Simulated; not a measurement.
CH$_{8}$GeSSi (`C[SiH2][GeH2][SH]`), relaxed with RKS PBE-D4/def2-SVP from a rough embedded geometry. The force threshold is 0.03 eV/Å; the program also tests the step.

Charge 0, multiplicity 1.

Start:

```xyz
12

C    -0.746   -1.125   -1.163
Si   -0.180   -0.868    0.537
Ge    0.151    1.386    0.828
S     1.561    2.194   -0.605
H    -1.699   -0.617   -1.399
H    -0.916   -2.261   -1.379
H     0.000   -0.780   -1.907
H     1.050   -1.547    0.771
H    -1.227   -1.386    1.504
H    -1.223    2.129    0.671
H     0.660    1.636    2.300
H     2.569    1.239   -0.158
```

| step | energy (eV) | largest force (eV/Å) | largest move (Å) |
| --- | --- | --- | --- |
| 1 | -76366.3868 | 2.207 | 0.000 |
| 2 | -76366.7799 | 0.867 | 0.187 |
| 3 | -76366.8383 | 0.190 | 0.109 |
| 4 | -76366.8474 | 0.085 | 0.040 |
| 5 | -76366.8502 | 0.042 | 0.045 |
| 6 | -76366.8522 | 0.016 | 0.066 |
| 7 | -76366.8531 | 0.021 | 0.068 |

End:

```xyz
12

C    -0.754   -1.157   -1.229
Si   -0.229   -0.920    0.572
Ge    0.110    1.420    0.957
S     1.588    2.092   -0.629
H    -1.764   -0.732   -1.398
H    -0.772   -2.231   -1.505
H    -0.042   -0.626   -1.894
H     1.094   -1.594    0.841
H    -1.244   -1.488    1.532
H    -1.144    2.285    0.658
H     0.636    1.788    2.375
H     2.521    1.162   -0.279
```

Hardware: 4 threads of an Arm Neoverse V1 on a shared host. Wall time 13 s, peak host memory 0.18 GiB.
